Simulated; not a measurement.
C2H10AlP⁺, that is Al(PMe2H)H3 with one electron fewer. The state is a doublet with charge 1. Geometry PBE-D4/def2-SVP, that of the neutral singlet; atoms count from 1.

```xyz
14

Al    2.280    0.175   -0.009
P    -0.146    0.238    0.455
C    -1.115    1.129   -0.831
C    -0.907   -1.435    0.559
H    -0.616    0.852    1.660
H    -0.793    2.189   -0.853
H    -2.206    1.075   -0.647
H    -0.880    0.678   -1.815
H    -0.665   -1.984   -0.373
H    -0.453   -1.983    1.408
H    -2.006   -1.389    0.690
H     2.082   -0.578   -1.433
H     2.795   -0.718    1.234
H     2.629    1.751   -0.044
```

Estimate the Mulliken populations from the PBE0/def2-TZVP orbitals of the program.


```tsv
atom	charge (e)	spin (α − β)
Al1	0.31	0.17
P2	0.10	0.13
C3	-0.41	0.02
C4	-0.41	0.00
H5	0.16	0.02
H6	0.19	0.00
H7	0.20	0.01
H8	0.18	0.00
H9	0.18	0.00
H10	0.19	0.00
H11	0.20	0.00
H12	0.03	0.22
H13	0.02	0.18
H14	0.06	0.26
```
Mulliken values and Mayer orders depend strongly on the basis.

Where does the spin sit?

Summed by element: Al 0.17, P 0.13, C 0.02, H 0.69, of 1 unpaired in all. Largest on single atoms: H14 0.26, H12 0.22, H13 0.18.

And the Mayer bond orders between bonded heavy atoms (over 0.3)?

Al1–P2 0.68 (2.47 Å); P2–C3 1.02 (1.84 Å); P2–C4 1.03 (1.84 Å).
